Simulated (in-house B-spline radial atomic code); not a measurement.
The outermost shell (largest non-relativistic mean radius) with and without relativity; Dirac values are averaged over j. Computed with a radial B-spline atomic code at the basis-set limit: non-relativistic Hartree-Fock and Dirac-Hartree-Fock, averages of the configuration (point nuclei without relativity, finite nuclei with it).

| ion | configuration | outermost shell | radius non-relativistic (bohr) | radius Dirac (bohr) | radius change (%) | level non-relativistic (eV) | level Dirac (eV) | spin-orbit splitting (eV) |
| --- | --- | --- | --- | --- | --- | --- | --- | --- |
| Fr5+ | [Xe] 4f14 5d10 6s2 6p2 | 6p | 2.0351 | 1.9606 | -3.6604 | -61.873 | -63.783 | 6.4688 |
| Ra5+ | [Xe] 4f14 5d10 6s2 6p3 | 6p | 1.9627 | 1.8904 | -3.6809 | -64.888 | -66.927 | 7.3803 |
| Ac5+ | [Xe] 4f14 5d10 6s2 6p4 | 6p | 1.8962 | 1.8259 | -3.7093 | -67.922 | -70.102 | 8.3687 |
| Th5+ | [Xe] 4f14 5d10 6s2 6p5 | ? | ? | ? | ? | ? | ? | ? |
| Pa5+ | [Xe] 4f14 5d10 6s2 6p6 | ? | ? | ? | ? | ? | ? | ? |
| U5+ | [Rn] 5f1 | 6p | 1.7474 | 1.6754 | -4.1203 | -75.509 | -78.475 | 11.431 |
| Np5+ | [Rn] 5f2 | 6p | 1.718 | 1.6417 | -4.4399 | -76.892 | -80.313 | 12.299 |
| Pu5+ | [Rn] 5f3 | ? | ? | ? | ? | ? | ? | ? |
| Am5+ | [Rn] 5f4 | 6p | 1.6648 | 1.5809 | -5.0444 | -79.477 | -83.799 | 14.132 |
| Cm5+ | [Rn] 5f5 | 6p | 1.6406 | 1.5531 | -5.3357 | -80.696 | -85.469 | 15.107 |
| Bk5+ | [Rn] 5f6 | 6p | 1.6177 | 1.5267 | -5.6226 | -81.872 | -87.102 | 16.124 |

Question: Fill in the row of Th5+.

Answer: outermost shell: 6p; radius non-relativistic (bohr): 1.8349; radius Dirac (bohr): 1.7662; radius change (%): -3.7445; level non-relativistic (eV): -70.978; level Dirac (eV): -73.31; spin-orbit splitting (eV): 9.4377.

Question: Fill in the row of Pa5+.

Answer: outermost shell: 6p; radius non-relativistic (bohr): 1.7791; radius Dirac (bohr): 1.7119; radius change (%): -3.7821; level non-relativistic (eV): -74.054; level Dirac (eV): -76.552; spin-orbit splitting (eV): 10.594.

Question: Fill in the row of Pu5+.

Answer: outermost shell: 6p; radius non-relativistic (bohr): 1.6906; radius Dirac (bohr): 1.6103; radius change (%): -4.7467; level non-relativistic (eV): -78.212; level Dirac (eV): -82.084; spin-orbit splitting (eV): 13.197.

Question: Which member changes most?

Answer: Berkelium (Bk5+): its 6p shell contracts by 5.6 %.

Timing: 22 timed runs behind this needed 0.09 to 2 s of wall time each (median 0.66 s), on one thread (processor not recorded).
